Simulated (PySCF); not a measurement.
# Ions at one geometry of Tl(CN)3

PySCF 2.14.0, RKS PBE0, Tl def2-SVP with ECP60, C def2-SVP, N def2-SVP; non-relativistic Hamiltonian with scalar-relativistic core potentials where named; density fitting; no spin-orbit coupling; singlets restricted, open shells unrestricted. The geometry is relaxed for charge 0, singlet, vacuum:

```xyz
7

Tl    0.0000    0.0000    0.0000
C     2.1265    0.0000    0.0000
N     3.2865    0.0000    0.0000
C    -1.0632    1.8416    0.0000
N    -1.6432    2.8462    0.0000
C    -1.0632   -1.8416    0.0000
N    -1.6433   -2.8462    0.0000
```

Energies count from the relaxed state; an electron taken off or put on is at rest in vacuum. Charges and spins are Mulliken's.

```tsv
state	energy (eV)	spin squared	charge on Tl1 (e)	spin on Tl1 (e)	dipole about the centre of mass (D)
charge 0, singlet, vacuum	0.00	0.00	0.59	0.00	0.00
charge +1, doublet, vacuum	12.25	0.76	0.74	0.02	0.52
```

**Question.** What does the state charge -1, doublet, vacuum give?

**Answer.** energy (eV) -2.14, spin squared 0.76, charge on Tl1 (e) -0.01, spin on Tl1 (e) 0.85, dipole about the centre of mass (D) 0.00.

With an electron taken off (doublet) the charges change, summed by element, by Tl +0.15 e, C +0.38 e, N +0.47 e. The vertical ionisation energy is 12.25 eV, against −ε(HOMO) = 10.39 eV of the relaxed state. The level lies 1.9 eV too high, as is usual for semilocal functionals and global hybrids, which keep a self-interaction error.

With an electron put on (doublet) the charges change, summed by element, by Tl -0.60 e, C -0.01 e, N -0.39 e. The vertical electron affinity is 2.14 eV, against −ε(LUMO) = 3.84 eV of the relaxed state. The basis has no diffuse functions, which an added electron needs.

Open shells may have lower solutions than those found.

Timing: 4 timed runs behind this (inputs of 7 atoms) took 3.8 to 19 s of wall time each, on 2 threads of Intel Xeon Platinum 8559C (Emerald Rapids). The hosts were shared with other jobs.
